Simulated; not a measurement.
Kinetic energies: the exact non-interacting value of the Kohn-Sham orbitals and orbital-free approximations, in hartree. Species: B3+ [He]; Lu2+ [Xe] 4f14 6s1; Rb [Kr] 5s1. Calculated with a radial shooting solver on a logarithmic mesh with Libxc functionals: non-relativistic Kohn-Sham, exchange-only B88, spin-polarised, spherical densities, point nucleus. Every spin shell is full or empty, so the densities are truly spherical. Functionals are evaluated on that one density, not self-consistently.

functional          B3+     Lu2+       Rb
exact           21.9700  13851.9  2938.39
Thomas-Fermi     19.956    13178   2767.5
von Weizsacker   21.970   5111.8   1349.2
TF + vW/5        24.350    14201   3037.4
LC94             22.301    13846   2939.8
APBEK            22.273    13850   2942.0
revAPBEK         22.469    13870   2948.2
Thakkar          22.353    13741   2924.2
Pearson          21.306    13723   2907.8
LKT              35.478    16153   3571.5
PG1              33.843    15646   3438.2
DePristo-Kress   22.408    13817   2936.3
Ernzerhof        23.211    13777   2927.3

Cost: 3 timed runs behind this took 0.04 to 0.21 s of wall time each, on one thread (processor not recorded).
